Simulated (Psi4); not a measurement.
Method: SAPT0/jun-cc-pVDZ, frozen core run with Psi4.

Psi4 input:

```
molecule {
0 1
Cl -1.41464567 -1.02192173 0.01659897
B -0.00002859 0.00001217 -0.00033006
Cl -0.17755299 1.73616410 0.00380373
Cl 1.59222726 -0.71425454 -0.02007264
--
0 1
F 3.66410387 -3.52219534 -0.10045588
F 4.41620820 -2.66238907 0.70282691
units angstrom
symmetry c1
no_reorient
no_com
}
set basis jun-cc-pvdz
set scf_type df
set freeze_core true
energy('sapt0')
```

Part of the output:

```
    SAPT Results
  --------------------------------------------------------------------------------------------------------
    Electrostatics                 -0.20515209 [mEh]      -0.12873488 [kcal/mol]      -0.53862673 [kJ/mol]
      Elst10,r                     -0.20515209 [mEh]      -0.12873488 [kcal/mol]      -0.53862673 [kJ/mol]

    Exchange                        0.73305252 [mEh]       0.45999740 [kcal/mol]       1.92462912 [kJ/mol]
      Exch10                        0.73305252 [mEh]       0.45999740 [kcal/mol]       1.92462912 [kJ/mol]
      Exch10(S^2)                   0.73273310 [mEh]       0.45979696 [kcal/mol]       1.92379049 [kJ/mol]

    Induction                      -0.02730488 [mEh]      -0.01713407 [kcal/mol]      -0.07168895 [kJ/mol]
      Ind20,r                      -0.23267865 [mEh]      -0.14600805 [kcal/mol]      -0.61089770 [kJ/mol]
      Exch-Ind20,r                  0.23689174 [mEh]       0.14865181 [kcal/mol]       0.62195917 [kJ/mol]
      delta HF,r (2)               -0.03151797 [mEh]      -0.01977782 [kcal/mol]      -0.08275042 [kJ/mol]

    Dispersion                     -0.50951208 [mEh]      -0.31972366 [kcal/mol]      -1.33772379 [kJ/mol]
      Disp20                       -0.54666085 [mEh]      -0.34303486 [kcal/mol]      -1.43525786 [kJ/mol]
      Exch-Disp20                   0.03714876 [mEh]       0.02331120 [kcal/mol]       0.09753407 [kJ/mol]
      Disp20 (SS)                  -0.27333042 [mEh]      -0.17151743 [kcal/mol]      -0.71762893 [kJ/mol]
      Disp20 (OS)                  -0.27333042 [mEh]      -0.17151743 [kcal/mol]      -0.71762893 [kJ/mol]
      Exch-Disp20 (SS)              0.01862468 [mEh]       0.01168716 [kcal/mol]       0.04889909 [kJ/mol]
      Exch-Disp20 (OS)              0.01852408 [mEh]       0.01162404 [kcal/mol]       0.04863497 [kJ/mol]

  Total HF                          0.50059555 [mEh]       0.31412845 [kcal/mol]       1.31431344 [kJ/mol]
  Total SAPT0                      -0.00891653 [mEh]      -0.00559521 [kcal/mol]      -0.02341035 [kJ/mol]
```
